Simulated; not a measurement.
Excited configurations of Pu I: one electron is placed in a higher orbital outside [Rn] 5f6 7s1. The ground configuration is [Rn] 5f6 7s2. Calculated with a radial shooting solver on a logarithmic mesh with Libxc functionals: scalar-relativistic Kohn-Sham, PBE, spin-polarised, spherical densities, finite nucleus; open shells are filled with parallel spins first (spin-orbit coupling, left out, can overturn this in heavy ions); Fermi nuclear charge, rms radius 5.8948 fm. Excitation = E - E(ground); binding = E(ion) - E, where the ion is the core of charge +1; n* = 1/sqrt(2 binding) in atomic units, and the quantum defect is n - n*.

outer orbital  excitation (eV)  binding (eV)     n*  eigenvalue (eV)  <r> (bohr)
6d                       1.542         4.235  1.792           -1.452       3.694
6f                       4.794         0.983  3.721           -0.470       16.21
7p                       2.199         3.578  1.950           -1.892       5.773
7d                       4.246         1.531  2.981           -0.790       11.63
7f                       5.077         0.700  4.410           -0.403       27.33

The Delta-SCF ionisation energy is 5.777 eV (NIST Atomic Spectra Database: 6.026 eV, measured). Self-interaction in the functional shifts the binding energies and quantum defects, so they are the method's values and not measured ones. Open shells are spherical and high-spin; term and fine-structure splittings are not resolved. Spin-orbit splitting is averaged out at the scalar-relativistic level.

Cost: 7 timed runs behind this took 0.27 to 0.48 s of wall time each (median 0.29 s), on one thread (processor not recorded).
